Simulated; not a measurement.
Computed with an electronic-structure code on PBE0-D4/def2-TZVP structures; ΔE is electronic, products minus reactants. CCSD(T)/CBS is the MP2 limit (def2-TZVPP, def2-QZVPP) plus CCSD(T) − MP2 in def2-TZVPP, frozen cores. Functionals use def2-TZVPP. B3LYP here is the variant with VWN-RPA as its local correlation; programs differ in this. HSE06 is defined as in plane-wave codes. Elements past krypton have def2 core potentials. For Mg, Sn outer-core shells are correlated without core-valence functions, which leaves a few kJ/mol of doubt a bond. One conformer a species, not always the lowest.

`C[N](C)[Sn]([F])([F])[F]` + `C[S][Mg][OH]` → `C[S][Sn]([F])([F])[F]` + `C[N](C)[Mg][OH]`  (redistribution)

`C[N](C)[Sn]([F])([F])[F]`:

```xyz
13

C     0.202   -1.163    1.004
N     0.356   -0.137   -0.010
C     0.335   -0.643   -1.370
Sn   -0.431    1.644    0.337
F    -2.320    1.844    0.265
F     0.042    2.235    2.072
F     0.223    2.898   -0.921
H    -0.741   -1.721    0.916
H     0.259   -0.730    2.004
H     1.026   -1.879    0.908
H     0.489    0.167   -2.086
H    -0.599   -1.163   -1.625
H     1.160   -1.353   -1.494
```

`C[S][Mg][OH]`:

Cartesian coordinates in Å:
```
C 1.044 0.584 1.281
S -0.410 -0.517 1.390
Mg -1.088 -0.715 -0.781
O -1.551 -0.871 -2.471
H 1.412 0.723 2.298
H 1.845 0.144 0.688
H 0.786 1.563 0.877
H -2.039 -0.911 -3.282
```

`C[S][Sn]([F])([F])[F]`:

```xyz
9

C    -0.450    1.574   -0.277
S     0.285    0.802    1.203
Sn    0.454   -1.389    0.397
F    -1.211   -2.152   -0.094
F     1.243   -2.591    1.625
F     1.461   -1.521   -1.205
H     0.209    1.491   -1.139
H    -1.432    1.159   -0.496
H    -0.560    2.626   -0.015
```

`C[N](C)[Mg][OH]`:

Cartesian coordinates in Å:
```
C -0.142 -1.251 0.897
N -0.145 -0.089 0.050
C -1.473 0.182 -0.434
Mg 1.385 0.945 -0.367
O 2.799 1.955 -0.693
H 0.862 -1.474 1.276
H -0.494 -2.156 0.371
H -0.797 -1.130 1.778
H -1.885 -0.657 -1.021
H -1.495 1.065 -1.083
H -2.188 0.369 0.386
H 3.573 2.242 -1.159
```

```csv
level,ΔE (kJ/mol),difference from CCSD(T)/CBS
LDA (SPW92),4.7,-9.9
PBE-D4,4.9,-9.7
revPBE-D4,4.2,-10.4
BLYP-D4,3.2,-11.4
r2SCAN-D4,8.8,-5.8
B97M-V,8.5,-6.1
B3LYP-D4,7.4,-7.2
r2SCANh-D4,10.0,-4.6
r2SCAN0-D4,11.7,-2.9
HSE06-D4,10.0,-4.6
BHLYP-D4,13.1,-1.5
CAM-B3LYP-D4,11.2,-3.4
ωB97X-V,15.2,0.6
ωB97M-V,11.7,-2.9
PBE-QIDH,14.2,-0.4
PBE,4.5,-10.1
BLYP,2.6,-12.0
PBE0,9.6,-5.0
B3LYP,6.9,-7.7
r2SCANh,9.8,-4.8
HSE06,9.7,-4.9
BHLYP,13.0,-1.6
CAM-B3LYP,10.8,-3.8
LC-ωPBE,15.3,0.7
RPA@PBE/def2-TZVPP,13.1,-1.5
HF/def2-SVP,20.3,5.7
MP2/def2-SVP,14.8,0.2
CCSD/def2-SVP,14.1,-0.5
CCSD(T)/def2-SVP,13.3,-1.3
HF/def2-TZVPP,23.0,8.4
MP2/def2-TZVPP,13.8,-0.8
SCS-MP2/def2-TZVPP,14.5,-0.1
CCSD/def2-TZVPP,16.1,1.5
CCSD(T)/def2-TZVPP,15.3,0.7
HF/def2-QZVPP,22.6,8.0
MP2/def2-QZVPP,13.2,-1.4
SCS-MP2/def2-QZVPP,14.1,-0.5
HF/CBS(def2),22.5,7.9
MP2/CBS(def2),13.1,-1.5
CCSD/CBS(def2),15.4,0.8
CCSD(T)/CBS,14.6,0
```

Largest T1 diagnostic among the species: 0.014.

From BLYP to BHLYP (50 % exact exchange), in def2-TZVPP and without D4, ΔE moves by +10.4 kJ/mol. Leaving LDA and LC-ωPBE aside and taking each functional with its dispersion term where it has one, the values spread over 12.0 kJ/mol, from BLYP-D4 to ωB97X-V.

CCSD(T)/CBS has its own doubt, a few kJ/mol and more with outer-core shells, so smaller differences from it don't rank the levels.

Wall-clock times of runs on species here (8 to 13 atoms): BLYP-D4/def2-TZVPP single point (4 runs), 2.2 to 11 s each on 2 to 4 threads, plus one NVIDIA H100 GPU for one of the runs; BHLYP-D4/def2-TZVPP single point (4 runs), 3.1 to 17 s each on 2 to 4 threads, plus one NVIDIA H100 GPU for one of the runs; r2SCANh-D4/def2-TZVPP single point (4 runs), 6 to 23 s each on 2 to 4 threads, plus one NVIDIA H100 GPU for one of the runs; wB97X-V/def2-TZVPP single point (4 runs), 9 to 32 s each on 2 to 4 threads, plus one NVIDIA H100 GPU for one of the runs; wB97M-V/def2-TZVPP single point (4 runs), 13 to 42 s each on 2 to 4 threads, plus one NVIDIA H100 GPU for one of the runs; CCSD(T)/def2-TZVPP single point (4 runs), 26 s to 15 min each on 2 to 4 threads, plus one NVIDIA H100 GPU for one of the runs. They ran on AMD EPYC 7R13 or Intel Xeon Platinum 8259CL (where recorded). Some hosts and some GPUs were shared, so the times are rough. The program was a development build.
